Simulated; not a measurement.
(1) Predict a relaxed structure of Al(NCO)3 (AlC₃N₃O₃), charge 0, singlet, at PBE0-D4/def2-SVP.

Answers

(1) 
```xyz
10

Al    0.0015   -0.0019    0.0010
N    -1.6819    0.0334    0.4963
C    -2.8351    0.0575    0.8340
O    -3.9534    0.0809    1.1615
N     0.9780    1.4525    0.1085
C     1.6412    2.4521    0.1837
O     2.2844    3.4212    0.2565
N     0.7078   -1.4909   -0.6025
C     1.1934   -2.5088   -1.0181
O     1.6641   -3.4959   -1.4210
```
Point group D3h (tolerance 0.1 Å). This is one stationary point.

Cost: the PBE0-D4/def2-SVP relaxation behind this (10 atoms in its input) needed 10 s of wall time on 4 threads of AMD EPYC 7R43. The host was shared, and the program was a development build.
